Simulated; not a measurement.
Species: As II. Configuration: [Ar] 3d10 4s2 4p2.

All-electron calculation, Dirac Kohn-Sham, BLYP, spin-unpolarised, spherical densities, point nucleus; open shells are shared between the two j in proportion to 2j + 1; speed of light set to 102.777 atomic units (0.75 times the physical value, a model run). Program: a radial shooting solver on a logarithmic mesh with Libxc functionals.

Energy parts (eV):
part                       energy
total                  -62093.183
kinetic                 64716.466
electron-nucleus      -150705.281
Hartree                 26201.882
exchange-correlation    -2306.250

Orbitals (lengths in bohr, moments of r in powers of bohr; <r^-3> diverges for s and p1/2):
orbital      occ.  eigenvalue (eV)       <r^4>  <r^-3>
1s1/2           2        -11873.15  0.00001913       -
2s1/2           2        -1528.487    0.003845       -
2p1/2           2        -1365.858    0.002668       -
2p3/2           4        -1299.009    0.003028    1084
3s1/2           2        -204.9300      0.2588       -
3p1/2           2        -150.5429      0.3115       -
3p3/2           4        -141.2942      0.3530   151.4
3d3/2           4         -50.1777      0.7816   17.56
3d5/2           6         -48.8898      0.8233   16.62
4s1/2           2         -23.7011       24.65       -
4p1/2    0.666667         -13.6464       61.33       -
4p3/2     1.33333         -13.0291       69.18   10.15

The highest occupied level is 4p3/2 at -13.029 eV. The density falls to 0.001 e/bohr^3 at r = 3.96 bohr.

Cost: the calculation behind this took 0.11 s on one thread (processor not recorded).
